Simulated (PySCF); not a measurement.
PySCF input for SiCl2, SMILES Cl[Si]Cl (connectivity only; charge and spin as stated), neutral, multiplicity 1, ωB97X/def2-TZVPD. Geometry: PBE0-D3(BJ)/def2-TZVP. The isomer is the one that the SMILES or the coordinates give; other isomers of the formula were not compared.

```python
import numpy as np
from pyscf import gto, scf, dft, lo
from pyscf.data import radii
from pyscf.prop.polarizability import rks as pol

mol = gto.M(
    atom='''
    Si    0.00000000   -0.00000001    0.93282657
    Cl    0.00000000    1.60665231   -0.38410506
    Cl    0.00000000   -1.60665231   -0.38410506
    ''',
    basis='def2-TZVPD',
    charge=0,
    spin=0,
    symmetry=True,
    max_memory=1600,
    verbose=4,
)
mf = dft.RKS(mol, xc='wb97x').density_fit(auxbasis='def2-universal-jkfit')
mf.grids.level = 3
mf.conv_tol = 1e-10
mf.max_cycle = 100
mf.kernel()
mf.analyze()

# [left out here: the lines that compute and print the populations, bond orders and multipoles]
```

Log of the run:

```
[...]
MO #7 (A1 #4), energy= -7.3132223424833 occ= 2
MO #8 (A2 #1), energy= -7.31023501672606 occ= 2
MO #9 (B1 #1), energy= -7.31023452825263 occ= 2
MO #10 (A1 #5), energy= -7.30847699984682 occ= 2
MO #11 (B2 #4), energy= -7.30847570713782 occ= 2
MO #12 (A1 #6), energy= -5.45936770156039 occ= 2
MO #13 (B1 #2), energy= -3.81798073144183 occ= 2
MO #14 (B2 #5), energy= -3.81419726364106 occ= 2
MO #15 (A1 #7), energy= -3.81047610134494 occ= 2
MO #16 (A1 #8), energy= -0.982846292058824 occ= 2
MO #17 (B2 #6), energy= -0.954161643897077 occ= 2
MO #18 (A1 #9), energy= -0.629714010630821 occ= 2
MO #19 (B2 #7), energy= -0.517689007797607 occ= 2
MO #20 (A1 #10), energy= -0.486325264093427 occ= 2
MO #21 (B1 #3), energy= -0.47945704543782 occ= 2
MO #22 (A2 #2), energy= -0.446392739144063 occ= 2
MO #23 (B2 #8), energy= -0.429450083083168 occ= 2
MO #24 (A1 #11), energy= -0.368258259477891 occ= 2
MO #25 (B1 #4), energy= -0.0305836226242748 occ= 0
MO #26 (B2 #9), energy= 0.0577769484335988 occ= 0
MO #27 (A1 #12), energy= 0.0606107160154317 occ= 0
MO #28 (A1 #13), energy= 0.0700941893112828 occ= 0
MO #29 (B1 #5), energy= 0.0921706909432247 occ= 0
MO #30 (B2 #10), energy= 0.0938662464345263 occ= 0
MO #31 (A1 #14), energy= 0.102012366464846 occ= 0
MO #32 (A1 #15), energy= 0.108206608497664 occ= 0
MO #33 (B2 #11), energy= 0.120143319046679 occ= 0
MO #34 (A2 #3), energy= 0.120468532911199 occ= 0
MO #35 (B1 #6), energy= 0.155579894285404 occ= 0
MO #36 (A1 #16), energy= 0.177548291234845 occ= 0
MO #37 (A2 #4), energy= 0.182476579542152 occ= 0
MO #38 (A1 #17), energy= 0.19784238825948 occ= 0
MO #39 (B2 #12), energy= 0.219907607373103 occ= 0
MO #40 (A1 #18), energy= 0.234544505418935 occ= 0
MO #41 (B2 #13), energy= 0.238090407907028 occ= 0
MO #42 (B1 #7), energy= 0.252948488867236 occ= 0
MO #43 (A1 #19), energy= 0.271544947107707 occ= 0
MO #44 (B2 #14), energy= 0.27271015325066 occ= 0
MO #45 (A1 #20), energy= 0.280242855824466 occ= 0
MO #46 (B1 #8), energy= 0.29422898382955 occ= 0
MO #47 (A1 #21), energy= 0.297812221470013 occ= 0
MO #48 (A2 #5), energy= 0.303259046410059 occ= 0
MO #49 (B2 #15), energy= 0.315189313308267 occ= 0
MO #50 (B1 #9), energy= 0.328505918377388 occ= 0
MO #51 (A2 #6), energy= 0.338787960818363 occ= 0
MO #52 (B2 #16), energy= 0.347412160172702 occ= 0
MO #53 (A1 #22), energy= 0.387182419838378 occ= 0
MO #54 (B1 #10), energy= 0.447882579284201 occ= 0
MO #55 (A2 #7), energy= 0.458891644218852 occ= 0
MO #56 (A1 #23), energy= 0.476326870860531 occ= 0
MO #57 (B2 #17), energy= 0.490122359846314 occ= 0
MO #58 (A1 #24), energy= 0.493448344023037 occ= 0
MO #59 (B2 #18), energy= 0.521069292686558 occ= 0
MO #60 (A1 #25), energy= 0.545257595940534 occ= 0
MO #61 (B1 #11), energy= 0.624212936132788 occ= 0
MO #62 (A2 #8), energy= 0.624362031386685 occ= 0
MO #63 (A1 #26), energy= 0.655168561752021 occ= 0
MO #64 (B2 #19), energy= 0.665278261332315 occ= 0
MO #65 (B1 #12), energy= 0.678953437733774 occ= 0
MO #66 (B2 #20), energy= 0.691265750962323 occ= 0
MO #67 (A1 #27), energy= 0.691939810677745 occ= 0
MO #68 (A2 #9), energy= 0.698467909288476 occ= 0
MO #69 (A1 #28), energy= 0.722036723928476 occ= 0
MO #70 (B1 #13), energy= 0.724547529743393 occ= 0
MO #71 (B2 #21), energy= 0.728475317606321 occ= 0
MO #72 (A2 #10), energy= 0.736449856793255 occ= 0
MO #73 (B2 #22), energy= 0.777867093954033 occ= 0
MO #74 (A1 #29), energy= 0.806119036374771 occ= 0
MO #75 (A1 #30), energy= 0.837822597995135 occ= 0
MO #76 (B2 #23), energy= 0.860281021788111 occ= 0
MO #77 (B1 #14), energy= 1.10305305013787 occ= 0
MO #78 (A1 #31), energy= 1.10606703881965 occ= 0
MO #79 (B2 #24), energy= 1.11029550330812 occ= 0
MO #80 (A2 #11), energy= 1.12179437517317 occ= 0
MO #81 (B1 #15), energy= 1.12578469322779 occ= 0
MO #82 (A1 #32), energy= 1.13960182504709 occ= 0
MO #83 (A1 #33), energy= 1.20926475917843 occ= 0
MO #84 (B2 #25), energy= 1.25035459482149 occ= 0
MO #85 (B1 #16), energy= 1.26255565900631 occ= 0
MO #86 (B2 #26), energy= 1.26330431917501 occ= 0
MO #87 (A1 #34), energy= 1.2950726897349 occ= 0
MO #88 (A2 #12), energy= 1.35959195455426 occ= 0
MO #89 (B1 #17), energy= 1.40378027885028 occ= 0
MO #90 (B2 #27), energy= 1.41635640792553 occ= 0
MO #91 (A1 #35), energy= 1.45057372569474 occ= 0
MO #92 (A1 #36), energy= 1.74850715234556 occ= 0
MO #93 (B2 #28), energy= 1.93157679125583 occ= 0
MO #94 (B1 #18), energy= 2.02275220480469 occ= 0
MO #95 (A2 #13), energy= 2.02602279199543 occ= 0
MO #96 (B2 #29), energy= 2.03477367928529 occ= 0
MO #97 (A1 #37), energy= 2.03523092514726 occ= 0
MO #98 (B1 #19), energy= 2.06205680539945 occ= 0
MO #99 (A2 #14), energy= 2.07069273735601 occ= 0
MO #100 (A1 #38), energy= 2.07616663314811 occ= 0
MO #101 (B2 #30), energy= 2.07886494554468 occ= 0
MO #102 (A1 #39), energy= 2.09687483315041 occ= 0
MO #103 (B2 #31), energy= 2.09814901085269 occ= 0
MO #104 (B1 #20), energy= 2.18072509749289 occ= 0
MO #105 (A2 #15), energy= 2.18093696313322 occ= 0
MO #106 (A2 #16), energy= 2.18603781950086 occ= 0
MO #107 (B2 #32), energy= 2.18633890430236 occ= 0
MO #108 (A1 #40), energy= 2.18671218286458 occ= 0
MO #109 (B2 #33), energy= 2.21175147293341 occ= 0
MO #110 (A1 #41), energy= 2.22620298650091 occ= 0
MO #111 (B1 #21), energy= 2.29680123698564 occ= 0
MO #112 (A2 #17), energy= 2.4244283207937 occ= 0
MO #113 (B1 #22), energy= 2.42463209329762 occ= 0
MO #114 (A1 #42), energy= 2.44870898042527 occ= 0
MO #115 (B2 #34), energy= 2.49249302530572 occ= 0
MO #116 (A1 #43), energy= 2.52062138983578 occ= 0
MO #117 (B1 #23), energy= 2.52420931728482 occ= 0
MO #118 (B2 #35), energy= 2.55655918314904 occ= 0
MO #119 (A2 #18), energy= 2.55870545308256 occ= 0
MO #120 (B2 #36), energy= 2.57740595895974 occ= 0
MO #121 (A1 #44), energy= 2.71315429578085 occ= 0
MO #122 (A1 #45), energy= 2.83424018331817 occ= 0
MO #123 (B2 #37), energy= 3.04026255771346 occ= 0
MO #124 (B1 #24), energy= 6.10298223299489 occ= 0
MO #125 (A1 #46), energy= 6.31622135044653 occ= 0
MO #126 (B2 #38), energy= 6.43901218702417 occ= 0
MO #127 (A1 #47), energy= 10.0931539193476 occ= 0
MO #128 (A2 #19), energy= 10.8747757512474 occ= 0
MO #129 (B1 #25), energy= 10.8775714303781 occ= 0
MO #130 (B2 #39), energy= 10.9220369889641 occ= 0
MO #131 (A1 #48), energy= 10.9372188167896 occ= 0
MO #132 (B2 #40), energy= 11.1824736341722 occ= 0
MO #133 (A1 #49), energy= 11.3634103460512 occ= 0
MO #134 (B2 #41), energy= 25.1615989953123 occ= 0
MO #135 (A1 #50), energy= 25.2148818275158 occ= 0
 ** Mulliken pop on meta-lowdin orthogonal AOs  **
 ** Mulliken pop  **
pop of  0 Si 1s           1.99999
pop of  0 Si 2s           1.99971
pop of  0 Si 3s           1.73346
pop of  0 Si 4s           0.01147
pop of  0 Si 5s           0.00033
pop of  0 Si 6s           0.00039
pop of  0 Si 2px          1.99981
pop of  0 Si 2py          1.99985
pop of  0 Si 2pz          1.99987
pop of  0 Si 3px          0.26372
pop of  0 Si 3py          0.49254
pop of  0 Si 3pz          0.87395
pop of  0 Si 4px          0.00190
pop of  0 Si 4py          0.01281
pop of  0 Si 4pz          0.00539
pop of  0 Si 5px          0.00011
pop of  0 Si 5py          0.00088
pop of  0 Si 5pz          0.00029
pop of  0 Si 6px          0.00001
pop of  0 Si 6py          0.00002
pop of  0 Si 6pz          0.00006
pop of  0 Si 3dxy         0.01092
pop of  0 Si 3dyz         0.01396
pop of  0 Si 3dz^2        0.01031
pop of  0 Si 3dxz         0.00791
pop of  0 Si 3dx2-y2      0.01364
pop of  0 Si 4dxy         0.00040
pop of  0 Si 4dyz         0.00173
pop of  0 Si 4dz^2        0.00066
pop of  0 Si 4dxz         0.00016
pop of  0 Si 4dx2-y2      0.00057
pop of  0 Si 5dxy         0.00005
pop of  0 Si 5dyz         0.00137
pop of  0 Si 5dz^2        0.00016
pop of  0 Si 5dxz         0.00008
pop of  0 Si 5dx2-y2      0.00033
pop of  0 Si 4f-3         0.00047
pop of  0 Si 4f-2         0.00085
pop of  0 Si 4f-1         0.00081
pop of  0 Si 4f+0         0.00039
pop of  0 Si 4f+1         0.00013
pop of  0 Si 4f+2         0.00134
pop of  0 Si 4f+3         0.00063
pop of  1 Cl 1s           1.99999
pop of  1 Cl 2s           1.99974
pop of  1 Cl 3s           1.85870
pop of  1 Cl 4s           0.00250
pop of  1 Cl 5s           0.00158
pop of  1 Cl 6s           0.00062
pop of  1 Cl 2px          1.99993
pop of  1 Cl 2py          1.99992
pop of  1 Cl 2pz          1.99993
pop of  1 Cl 3px          1.84951
pop of  1 Cl 3py          1.72014
pop of  1 Cl 3pz          1.80169
pop of  1 Cl 4px          0.00044
pop of  1 Cl 4py          0.00253
pop of  1 Cl 4pz          0.00225
pop of  1 Cl 5px          0.00032
pop of  1 Cl 5py          0.00065
pop of  1 Cl 5pz          0.00071
pop of  1 Cl 6px          0.00033
pop of  1 Cl 6py          0.00019
pop of  1 Cl 6pz          0.00034
pop of  1 Cl 7px          0.00007
pop of  1 Cl 7py          0.00012
pop of  1 Cl 7pz          0.00012
pop of  1 Cl 3dxy         0.00294
pop of  1 Cl 3dyz         0.00932
pop of  1 Cl 3dz^2        0.00265
pop of  1 Cl 3dxz         0.00207
pop of  1 Cl 3dx2-y2      0.00428
pop of  1 Cl 4dxy         0.00027
pop of  1 Cl 4dyz         0.00057
pop of  1 Cl 4dz^2        0.00061
pop of  1 Cl 4dxz         0.00032
pop of  1 Cl 4dx2-y2      0.00048
pop of  1 Cl 5dxy         0.00002
pop of  1 Cl 5dyz         0.00030
pop of  1 Cl 5dz^2        0.00024
pop of  1 Cl 5dxz         0.00007
pop of  1 Cl 5dx2-y2      0.00008
pop of  1 Cl 4f-3         0.00016
pop of  1 Cl 4f-2         0.00024
pop of  1 Cl 4f-1         0.00047
pop of  1 Cl 4f+0         0.00020
pop of  1 Cl 4f+1         0.00002
pop of  1 Cl 4f+2         0.00055
pop of  1 Cl 4f+3         0.00011
pop of  2 Cl 1s           1.99999
pop of  2 Cl 2s           1.99974
pop of  2 Cl 3s           1.85870
pop of  2 Cl 4s           0.00250
pop of  2 Cl 5s           0.00158
pop of  2 Cl 6s           0.00062
pop of  2 Cl 2px          1.99993
pop of  2 Cl 2py          1.99992
pop of  2 Cl 2pz          1.99993
pop of  2 Cl 3px          1.84951
pop of  2 Cl 3py          1.72014
pop of  2 Cl 3pz          1.80169
pop of  2 Cl 4px          0.00044
pop of  2 Cl 4py          0.00253
pop of  2 Cl 4pz          0.00225
pop of  2 Cl 5px          0.00032
pop of  2 Cl 5py          0.00065
pop of  2 Cl 5pz          0.00071
pop of  2 Cl 6px          0.00033
pop of  2 Cl 6py          0.00019
pop of  2 Cl 6pz          0.00034
pop of  2 Cl 7px          0.00007
pop of  2 Cl 7py          0.00012
pop of  2 Cl 7pz          0.00012
pop of  2 Cl 3dxy         0.00294
pop of  2 Cl 3dyz         0.00932
pop of  2 Cl 3dz^2        0.00265
pop of  2 Cl 3dxz         0.00207
pop of  2 Cl 3dx2-y2      0.00428
pop of  2 Cl 4dxy         0.00027
pop of  2 Cl 4dyz         0.00057
pop of  2 Cl 4dz^2        0.00061
pop of  2 Cl 4dxz         0.00032
pop of  2 Cl 4dx2-y2      0.00048
pop of  2 Cl 5dxy         0.00002
pop of  2 Cl 5dyz         0.00030
pop of  2 Cl 5dz^2        0.00024
pop of  2 Cl 5dxz         0.00007
pop of  2 Cl 5dx2-y2      0.00008
pop of  2 Cl 4f-3         0.00016
pop of  2 Cl 4f-2         0.00024
pop of  2 Cl 4f-1         0.00047
pop of  2 Cl 4f+0         0.00020
pop of  2 Cl 4f+1         0.00002
pop of  2 Cl 4f+2         0.00055
pop of  2 Cl 4f+3         0.00011
 [note: PySCF takes these on meta-Lowdin orbitals]
 ** Mulliken atomic charges  **
charge of    0Si =      0.53658
charge of    1Cl =     -0.26829
charge of    2Cl =     -0.26829
Dipole moment(X, Y, Z, Debye):  0.00000,  0.00000,  0.91640
Mulliken charges [ 0.3864 -0.1932 -0.1932] spin [0. 0. 0.]
lowdin charges [-0.0818  0.0409  0.0409] spin [0. 0. 0.]
meta_lowdin charges [ 0.5366 -0.2683 -0.2683] spin [0. 0. 0.]
IAO charges [ 0.5981 -0.2991 -0.2991] spin [0. 0. 0.]
bond order Si1-Cl2: Mayer 1.139, Wiberg (Lowdin) 2.362
bond order Si1-Cl3: Mayer 1.139, Wiberg (Lowdin) 2.362
bond order Cl2-Cl3: Mayer 0.004, Wiberg (Lowdin) 0.423
dipole / D [0.     0.     0.9164] traceless quadrupole (Buckingham) / D A [[ 3.2119  0.      0.    ]
 [ 0.     -2.7462  0.    ]
 [ 0.      0.     -0.4657]]
ESP charges [ 0.1669 -0.0834 -0.0834]
Isotropic polarizability 57.8610609551
Polarizability anisotropy 21.1299853592
```

The calculation finished and met its thresholds.
